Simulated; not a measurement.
Born–Oppenheimer molecular dynamics of BCl2FH (5 atoms, charge 0, multiplicity 2). It starts at the highest image of a converged band. Of that band: Neighbouring images differ by up to 2.5 eV, so the band resolves the path poorly. A vibrational analysis at the climbing image gives 2 clearly imaginary modes (1395i, 583i cm⁻¹): a point of higher order. A lower path may pass nearby, or the ends, which weren't checked, may share the extra mode.

Method: UKS PBE0/def2-SVP.

```yaml
ensemble: NVE (velocity Verlet)
time_step: 0.5 fs
steps_asked: 200
starting_velocities_drawn_for: 100 K
seed: 3006
```

Frames 1 fs apart, positions in Å, forces in eV/Å.

Velocities at 30 fs (Å/ps):

```
B -1.01 3.23 -53.11
F 0.59 -1.56 7.18
Cl -1.69 -0.33 4.12
Cl 2.21 -0.34 4.68
H -18.19 18.27 124.54
```

```xyz
5
Properties=species:S:1:pos:R:3:forces:R:3 time_fs=30 energy_less_start_eV=-2.536 T=6631
B 0.016 -0.040 -0.081 -0.53 0.27 3.33
F 0.005 -0.024 1.275 0.12 -0.15 -1.24
Cl 1.484 0.007 -0.867 1.99 -0.05 -1.12
Cl -1.479 0.007 -0.849 -1.59 -0.06 -0.96
H -0.428 0.398 5.007 0.00 0.00 0.00
5
Properties=species:S:1:pos:R:3:forces:R:3 time_fs=31 energy_less_start_eV=-2.274 T=5959
B 0.015 -0.037 -0.132 -0.52 0.20 5.60
F 0.006 -0.025 1.282 0.11 -0.14 -2.66
Cl 1.482 0.006 -0.863 2.70 -0.02 -1.55
Cl -1.477 0.006 -0.844 -2.29 -0.03 -1.39
H -0.447 0.417 5.132 0.00 0.00 0.00
5
Properties=species:S:1:pos:R:3:forces:R:3 time_fs=32 energy_less_start_eV=-1.943 T=5108
B 0.013 -0.033 -0.178 -0.44 0.12 7.15
F 0.006 -0.027 1.288 0.10 -0.12 -3.48
Cl 1.482 0.006 -0.859 3.36 0.00 -1.91
Cl -1.476 0.006 -0.840 -3.01 -0.01 -1.76
H -0.465 0.435 5.256 0.00 0.00 0.00
5
Properties=species:S:1:pos:R:3:forces:R:3 time_fs=33 energy_less_start_eV=-1.608 T=4248
B 0.011 -0.030 -0.218 -0.30 0.05 8.17
F 0.007 -0.029 1.291 0.08 -0.09 -3.92
Cl 1.482 0.006 -0.856 3.91 0.02 -2.17
Cl -1.475 0.006 -0.836 -3.69 0.02 -2.08
H -0.483 0.453 5.381 0.00 0.00 0.00
5
Properties=species:S:1:pos:R:3:forces:R:3 time_fs=34 energy_less_start_eV=-1.318 T=3502
B 0.009 -0.026 -0.251 -0.09 -0.01 8.81
F 0.008 -0.030 1.293 0.06 -0.06 -4.15
Cl 1.483 0.005 -0.854 4.29 0.03 -2.34
Cl -1.476 0.005 -0.833 -4.27 0.03 -2.32
H -0.501 0.471 5.505 0.00 0.00 0.00
5
Properties=species:S:1:pos:R:3:forces:R:3 time_fs=35 energy_less_start_eV=-1.104 T=2949
B 0.006 -0.022 -0.276 0.16 -0.05 9.15
F 0.009 -0.032 1.292 0.04 -0.03 -4.25
Cl 1.486 0.005 -0.852 4.49 0.04 -2.43
Cl -1.477 0.005 -0.831 -4.69 0.04 -2.48
H -0.519 0.490 5.630 0.00 0.00 0.00
5
Properties=species:S:1:pos:R:3:forces:R:3 time_fs=36 energy_less_start_eV=-0.983 T=2637
B 0.004 -0.019 -0.293 0.41 -0.09 9.29
F 0.009 -0.034 1.290 0.02 0.00 -4.28
Cl 1.489 0.005 -0.851 4.50 0.04 -2.44
Cl -1.480 0.005 -0.829 -4.93 0.05 -2.57
H -0.538 0.508 5.754 0.00 0.00 0.00
5
Properties=species:S:1:pos:R:3:forces:R:3 time_fs=37 energy_less_start_eV=-0.961 T=2582
B 0.002 -0.015 -0.301 0.62 -0.12 9.26
F 0.010 -0.036 1.285 0.01 0.03 -4.28
Cl 1.494 0.004 -0.851 4.33 0.04 -2.39
Cl -1.484 0.004 -0.828 -4.96 0.05 -2.58
H -0.556 0.526 5.878 0.00 0.00 0.00
5
Properties=species:S:1:pos:R:3:forces:R:3 time_fs=38 energy_less_start_eV=-1.039 T=2783
B 0.001 -0.012 -0.302 0.75 -0.15 9.08
F 0.011 -0.038 1.278 0.00 0.05 -4.25
Cl 1.500 0.004 -0.851 4.02 0.04 -2.29
Cl -1.490 0.004 -0.827 -4.77 0.05 -2.53
H -0.574 0.544 6.003 0.00 0.00 0.00
5
Properties=species:S:1:pos:R:3:forces:R:3 time_fs=39 energy_less_start_eV=-1.208 T=3216
B 0.000 -0.008 -0.294 0.81 -0.17 8.75
F 0.012 -0.039 1.269 -0.01 0.08 -4.18
Cl 1.508 0.004 -0.852 3.58 0.04 -2.16
Cl -1.497 0.004 -0.828 -4.38 0.05 -2.42
H -0.592 0.563 6.127 0.00 0.00 0.00
5
Properties=species:S:1:pos:R:3:forces:R:3 time_fs=40 energy_less_start_eV=-1.451 T=3843
B 0.000 -0.005 -0.278 0.77 -0.20 8.25
F 0.013 -0.041 1.258 -0.02 0.10 -4.03
Cl 1.516 0.004 -0.853 3.05 0.04 -1.98
Cl -1.505 0.004 -0.828 -3.81 0.05 -2.24
H -0.610 0.581 6.252 0.00 0.00 0.00
5
Properties=species:S:1:pos:R:3:forces:R:3 time_fs=41 energy_less_start_eV=-1.747 T=4605
B 0.001 -0.002 -0.255 0.67 -0.23 7.51
F 0.013 -0.043 1.245 -0.02 0.13 -3.74
Cl 1.525 0.003 -0.855 2.46 0.05 -1.77
Cl -1.514 0.003 -0.830 -3.12 0.05 -2.00
H -0.628 0.599 6.376 0.00 0.00 0.00
```

Of the whole run (100 fs, mean temperature of the second half 4439 K): The conserved energy stayed within 1.2 meV per atom of its start (net change -1 meV per atom), so the integration is sound. The kinetic energy rose, since the run started high on the potential surface and went downhill. It ends in pieces (BCl2F + H), so much of that is their flight and rotation, not heat. A run of 0.1 ps of so small a system gives no equilibrium averages.

Run time: 5.7 min on 2 threads of Arm Neoverse V1, on a shared host, peak memory 0.18 GiB.
